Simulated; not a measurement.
C9H18CuN3⁺, that is Cu(amdMe)(CNtBu) with one electron fewer, relaxed as a doublet with UKS PBE-D4/def2-SVP, starting from the PBE-D4/def2-SVP geometry of the neutral singlet. Force threshold 0.03 eV/Å.

Start:

Cartesian coordinates in Å:
```
Cu -0.700 -0.365 0.363
N -2.558 -1.169 0.072
C -3.563 -1.542 -0.882
C -2.702 -1.340 1.391
C -3.931 -1.950 2.026
N -1.634 -0.938 2.090
C -1.549 -1.043 3.519
H -3.837 -2.627 -0.852
H -3.194 -1.340 -1.908
H -4.523 -0.974 -0.777
H -3.805 -3.049 2.132
H -4.835 -1.779 1.412
H -4.108 -1.542 3.040
H -0.559 -0.678 3.860
H -1.652 -2.089 3.904
H -2.314 -0.433 4.066
C 0.754 0.363 -0.386
N 1.718 0.850 -0.884
C 2.876 1.445 -1.484
C 3.459 2.476 -0.496
C 3.898 0.326 -1.767
C 2.446 2.132 -2.796
H 3.749 1.988 0.454
H 4.357 2.952 -0.937
H 2.717 3.266 -0.271
H 4.806 0.758 -2.232
H 3.472 -0.428 -2.457
H 4.190 -0.184 -0.828
H 1.691 2.919 -2.597
H 2.007 1.397 -3.498
H 3.324 2.602 -3.280
```

(1) Estimate the energy that the relaxation releases and the steps that it takes.

(2) Does the start keep its bonding?

(3) Predict the relaxed structure.

## Answers

(1) 12.5 kJ/mol, in 12 steps; 35 s on 2 threads of AMD EPYC 7R13 on a shared host and a share (18 GiB) of an NVIDIA H100 80GB HBM3. No frequencies were taken in this run, so the end may be a saddle point.

(2) By distances, no bond broke or formed. The bond that changes most is Cu1–C17, from 1.79 to 1.85 Å (atoms count from 1).

(3) 
```xyz
31

Cu   -0.831   -0.145    0.398
N    -2.690   -0.961    0.129
C    -3.536   -1.537   -0.881
C    -2.830   -1.242    1.438
C    -3.945   -2.035    2.044
N    -1.781   -0.734    2.113
C    -1.533   -1.041    3.496
H    -3.661   -2.638   -0.774
H    -3.129   -1.310   -1.883
H    -4.557   -1.089   -0.827
H    -3.663   -3.109    2.094
H    -4.871   -1.961    1.445
H    -4.161   -1.703    3.076
H    -0.540   -0.659    3.792
H    -1.593   -2.129    3.721
H    -2.291   -0.537    4.142
C     0.716    0.503   -0.385
N     1.695    0.923   -0.882
C     2.893    1.455   -1.493
C     3.503    2.475   -0.511
C     3.853    0.275   -1.742
C     2.482    2.130   -2.816
H     3.772    1.992    0.449
H     4.423    2.897   -0.958
H     2.799    3.306   -0.310
H     4.779    0.661   -2.209
H     3.401   -0.470   -2.425
H     4.124   -0.226   -0.792
H     1.769    2.958   -2.637
H     2.019    1.401   -3.509
H     3.385    2.548   -3.301
```
Bond lengths: 6 × C–N 1.18 to 1.45 Å; 4 × C–C 1.50 to 1.54 Å; 2 × Cu–N 2.05 Å; 1 × C–Cu 1.85 Å; 18 × C–H 1.10 to 1.12 Å.
